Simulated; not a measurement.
Input (BLYP/def2-TZVPD):

Input:
```yaml
crystal:
  periodic: [false, false, false]
  atoms:
    - {symbol: B, position_ang: [0.81063465, -0.63078751, 0.69123864]}
    - {symbol: Br, position_ang: [1.14719120, 0.35726210, -1.17771842]}
    - {symbol: Br, position_ang: [-1.26299615, -0.26714960, 1.07897004]}
basis:
  gaussian:
    orbitals: def2-TZVPD
hamiltonian:
  xc: {name: BLYP}
total_charge: -1
output: {forces: true}
```

Output:

```
Functional definition: BLYP
integrals: 0.08 GiB planned
1005 factors; their error is unknown
mean field: 0.51 GiB planned
mean field evaluation 1: about -140769.4830 eV, gradient 3.5e1 eV
mean field evaluation 2: about -140763.5518 eV, gradient 5.5e1 eV
mean field evaluation 4: about -140771.5385 eV, gradient 2.2e0 eV
mean field evaluation 8: about -140771.5438 eV, gradient 3.3e-2 eV
mean field evaluation 16: about -140771.5438 eV, gradient 1.0e-5 eV
mean field -140771.54380463 eV, -5173.2588164408 hartree, gradient 1.0e-5 eV, S^2 0.000000; 0 other end points of the search recorded, 0 dependent functions left out
the calculation of the forces begins
reference -140771.54406240 eV, -5173.2588259136 hartree; 38, 38 occupied and 113, 113 virtual orbitals, 1005 factors
Total energy: -140771.54406240 eV, -5173.2588259136 hartree
Atom 0 at     0.810635    -0.630788     0.691239 Å, force     0.042481    -0.033056     0.036224 eV/Å
Atom 1 at     1.147191     0.357262    -1.177718 Å, force     0.096236     0.046963    -0.128106 eV/Å
Atom 2 at    -1.262996    -0.267150     1.078970 Å, force    -0.138717    -0.013907     0.091882 eV/Å
Dipole moment:    -0.319003     0.248229    -0.272018 e Å
```
